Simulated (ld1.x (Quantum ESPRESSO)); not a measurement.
**Pseudopotential generation for lithium: PAW, PBEsol, scalar-relativistic.**

ld1.x (Quantum ESPRESSO) 7.5 was run on this input:

```
&input
   title='Li', zed=3., rel=1, dft='PBESOL', iswitch=3,
   config='[He] 2s1 2p0',
   nld=2, rlderiv=5.20, eminld=-2.0, emaxld=5.0, deld=0.02
 /
 &inputp
   pseudotype=3, lpaw=.true., tm=.true., lloc=-2, rcloc=2.70,
   nlcc=.true., new_core_ps=.true., rcore=3.00,
   which_augfun='BESSEL', rmatch_augfun=1.95,
   file_pseudopw='Li.UPF', file_wfcaegen='ae.wfc', file_wfcncgen='nc.wfc', file_beta='beta', file_chi='chi', file_wfcusgen='us.wfc'
 /
4
2S  1  0   1.00   0.00  2.65  3.55  0.0
2S  1  0   0.00   2.95  2.65  3.55  0.0
2P  2  1   0.00   0.00  4.40  4.80  0.0
2P  2  1   0.00   3.15  4.40  4.80  0.0
 &test
   configts(1)='2s1 2p0'
 /
```

Command:

```bash
ld1.x < Li.in > Li.out
```

Output (shortened: banner, matrices, multipoles, cross overlaps and the repeated all-electron block are left out):

```
[... start of the log left out ...]

      Computing core charge for nlcc:

       r > 3.01 : true rho core
      Core charge pseudized with two Bessel functions
      Integrated core pseudo-charge :   0.02
      Wfc-us  2S rcutus= 3.584  Estimated cut-off energy=     9.70 Ry
      Wfc-us  2S rcutus= 3.584  Estimated cut-off energy=     5.17 Ry
      Wfc-us  2P rcutus= 4.837  Estimated cut-off energy=     3.28 Ry
      Wfc-us  2P rcutus= 4.837  Estimated cut-off energy=     4.19 Ry

     Required augmentation: BESSEL   radius:    1.950000
     Suggested rho cutoff for augmentation:  14.09 Ry

     Estimated PAW energy =   -3.558260 Ryd

     ------------------- End of pseudopotential generation -------------------

     Computing logarithmic derivative in   5.18182

       Warning: n=1, l=0 expected 0 nodes, found 1
       Setting wfc to zero for this iteration
       (This warning will only be printed once per wavefunction)

       Zero norm: self consistency problem; state:  1 (l=  0, j=0.0)
       Zero norm: self consistency problem; state:  1 (l=  0, j=0.0)
       Zero norm: self consistency problem; state:  1 (l=  0, j=0.0)

 %%%%%%%%%%%%%%%%%%%%%%%%%%%%%%%%%%%%%%%%%%%%%%%%%%%%%%%%%%%%%%%%%%%%%%%%%%%%%%
     Error in routine run_pseudo (1):
     Errors in PS-KS equation
 %%%%%%%%%%%%%%%%%%%%%%%%%%%%%%%%%%%%%%%%%%%%%%%%%%%%%%%%%%%%%%%%%%%%%%%%%%%%%%

     stopping ...
```

The run stopped because the pseudo-atom solver did not find the valence states with the expected number of nodes, which is the usual sign of a ghost state.

The run took about 0.24 s on one core of a shared server CPU.
